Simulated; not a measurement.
Reactions of CH₇BNP, SMILES `CB(N)P`.

Calculated with an electronic-structure code (gas phase, PBE0-D4/def2-TZVP geometries, no zero-point term in ΔE). CCSD(T)/CBS is the MP2 limit (def2-TZVPP, def2-QZVPP) plus CCSD(T) − MP2 in def2-TZVPP, frozen cores. This one scheme is used for every species. Functionals use def2-TZVPP. For As, Br outer-core shells are correlated without core-valence functions, which leaves a few kJ/mol of doubt a bond. Scalar relativity is left out up to krypton. One conformer a species, not always the lowest.

| reaction | CCSD(T)/CBS(def2) (eV) |
| --- | --- |
| `CB(N)P` + `O[AsH2]` → `PO[AsH2]` + `CBN` | 0.28 |
| `CB(N)P` + H₂O → `CB(N)O` + PH₃ | -1.02 |
| `CB(N)P` + `[OH][AlH2]` → `[AlH2][O]P` + `CBN` | ? |
| `CB(N)P` + `CO[SiH](C)C` → `C[SiH](C)OP` + `CB(C)N` | ? |
| `CB(N)P` + CH₃OH → `COB(C)N` + PH₃ | ? |
| `CB(N)P` + `O[SiH3]` → `CB(N)[SiH2]O` + PH₃ | 0.38 |
| `CB(N)P` + HBr → `CB(N)Br` + PH₃ | -0.79 |
| `CB(N)P` + H₂ → `CBP` + NH₃ | 1.06 |
| `CB(N)P` + `CCN[SiH3]` → `CCN([SiH3])P` + `CBN` | 0.23 |
| `CB(N)P` + `BN` → `BNB(C)N` + PH₃ | -0.63 |

**Question.** Fill in the missing values. (Best estimate.)

**Answer.** The calculation gave: `CB(N)P` + `[OH][AlH2]` → `[AlH2][O]P` + `CBN`: +0.24 eV; `CB(N)P` + `CO[SiH](C)C` → `C[SiH](C)OP` + `CB(C)N`: -0.79 eV; `CB(N)P` + CH₃OH → `COB(C)N` + PH₃: -1.07 eV.

Largest T1 diagnostic: 0.015, for `CBP`.

Wall times of runs on species here (2 to 15 atoms): PBE0-D4/def2-TZVPP single point (25 runs), 0.05 to 15 s each on 2 to 4 threads, plus one NVIDIA H100 GPU for one of the runs; PBE0-D4/def2-TZVP vibrational analysis (21 runs), 0.15 s to 5 min each on 2 to 4 threads. They ran on various AMD EPYC, Arm Neoverse and Intel Xeon processors (where recorded). Some hosts and some GPUs were shared with other jobs. The program was a development build.
